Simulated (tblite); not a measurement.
Species: C6H7NOSi.
Geometry (GFN2-xTB, Å), atoms numbered from 1 in this order:
```
atom  x, y, z in Å
N1     3.926   -0.592    0.434
C2     2.984    0.054    0.560
C3     1.849    0.856    0.726
C4     0.660    0.568    0.168
C5     0.443   -0.645   -0.696
C6    -0.798   -1.412   -0.331
C7    -1.949   -0.818   -0.032
Si8   -1.956    1.056    0.039
O9    -0.374    1.387    0.371
H10    1.969    1.741    1.333
H11    0.339   -0.293   -1.731
H12    1.324   -1.285   -0.647
H13   -0.697   -2.490   -0.343
H14   -2.811   -1.420    0.215
H15   -2.277    1.657   -1.256
H16   -2.640    1.644    1.180
```

Computed with GFN2-xTB (tblite): harmonic, unscaled wavenumbers at the GFN2-xTB geometry, gas phase. This tight-binding method is rough: wavenumbers can miss measured ones by several per cent, in bad cases by 10 to 20. Modes of hydrogen on silicon can be 10 to 20 % off. One conformer, not necessarily the lowest.

Harmonic wavenumbers (cm⁻¹): 60.1, 82.0, 130.4, 163.6, 290.9, 326.5, 338.9, 389.9, 475.2, 498.7, 510.5, 534.7, 587.1, 652.3, 682.5, 715.4, 771.9, 785.6, 790.0, 799.1, 898.6, 927.4, 952.6, 1017.5, 1055.1, 1139.0, 1177.1, 1230.0, 1279.5, 1304.3, 1328.4, 1440.8, 1641.8, 1655.3, 2258.3, 2343.2, 2362.8, 2908.5, 3010.5, 3040.4, 3077.2, 3078.6.

A = 3410, B = 872.1, C = 722.5 MHz; mass 137.030 u (most abundant isotopes); point group C1, symmetry number 1.

Question: Zero-point energy?

Answer: Half the sum of the wavenumbers: 24356 cm⁻¹ = 69.64 kcal/mol.

Question: What is S at 500 K and 1 bar for an ideal gas of classical rigid rotors and harmonic oscillators?

Answer: Translation 43.25, rotation 30.93, vibration 43.42: S = 117.6 cal/(mol K).

Question: And Cp and H(500 K) − H(0)?

Answer: Cp = 52.80 cal/(mol K), of which vibrations give 44.86 (their classical limit is 42 R = 83.5); H(500 K) − H(0) = 15.58 kcal/mol without the zero-point energy, 11.60 from vibrations.

Question: How do the functions run with temperature in this model?

Answer: 
```json
{"T (K)": "100", "S (cal/(mol K))": "67.7", "Cp (cal/(mol K))": "16.3", "H − H(0) (kcal/mol)": "1.18", "G − H(0) (kcal/mol)": "-5.59", "ln q(vib)": "1.22"}
{"T (K)": "200", "S (cal/(mol K))": "82.0", "Cp (cal/(mol K))": "26.5", "H − H(0) (kcal/mol)": "3.30", "G − H(0) (kcal/mol)": "-13.09", "ln q(vib)": "3.27"}
{"T (K)": "300", "S (cal/(mol K))": "94.7", "Cp (cal/(mol K))": "36.9", "H − H(0) (kcal/mol)": "6.48", "G − H(0) (kcal/mol)": "-21.93", "ln q(vib)": "5.50"}
{"T (K)": "800", "S (cal/(mol K))": "145.8", "Cp (cal/(mol K))": "66.7", "H − H(0) (kcal/mol)": "33.71", "G − H(0) (kcal/mol)": "-82.90", "ln q(vib)": "16.93"}
{"T (K)": "1000", "S (cal/(mol K))": "161.3", "Cp (cal/(mol K))": "72.4", "H − H(0) (kcal/mol)": "47.65", "G − H(0) (kcal/mol)": "-113.64", "ln q(vib)": "21.08"}
```

q(vib) and H(0) count from the zero-point level.

Question: Which modes carry the vibrational entropy at 500 K?

Answer: 60.1 cm⁻¹: 5.48; 82.0 cm⁻¹: 4.86; 130.4 cm⁻¹: 3.95; 163.6 cm⁻¹: 3.50; 290.9 cm⁻¹: 2.40; 326.5 cm⁻¹: 2.18 cal/(mol K); the other 36 give 21.05 together.

Hindered rotation and anharmonicity are outside this model. Other conformers, if any are populated, would add a mixing term that is left out. The structure is chiral; the term R ln 2 for an equal mix with its mirror image is left out.

Time and hardware: the GFN2-xTB harmonic vibrations run behind this (16 atoms in its input) needed 1 s of wall time on one thread of Arm Neoverse N1, with a peak memory of 0.18 GiB. The host was shared, so the time is rough.
